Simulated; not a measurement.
Cm30+, 66 electrons, occupied as [Kr] 4d10 4f14 5s2 5p4. Method: Dirac Kohn-Sham, PBE, spin-unpolarised, spherical densities, point nucleus; open shells are shared between the two j in proportion to 2j + 1; computed with a radial shooting solver on a logarithmic mesh with Libxc functionals.

Normalised radial functions P(r) = r R(r) (large component), r in bohr:

```
   r/bohr * 4d5/2 (the largest magnitude, 1.94, reaches the edge; | marks zero)
0.0008839                             *
 0.001151                             *
 0.001499                             *
 0.001952                             *
 0.002541                             *
 0.003309                             *
 0.004309                             *
  0.00561                             *
 0.007306                             *
 0.009513                             *
  0.01239                             |*
  0.01613                             |*
    0.021                             | *
  0.02735                             |   *
  0.03561                             |     *
  0.04637                             |         *
  0.06038                             |             *
  0.07862                             |               *
   0.1024                             |              *
   0.1333                             |       *
   0.1736                        *    |
    0.226          *                  |
   0.2943  *                          |
   0.3832     *                       |
    0.499              *              |
   0.6498                       *     |
   0.8461                            *|
    1.102                             *
    1.435                             *
    1.868                             *
```

4d5/2: eigenvalue -1650.0 eV, 1 radial node at r = 0.157 bohr, <r> = 0.334 bohr, 90 % of the charge inside 0.492 bohr.

Cost: the calculation behind this needed 0.13 s of wall time on one thread (processor not recorded).
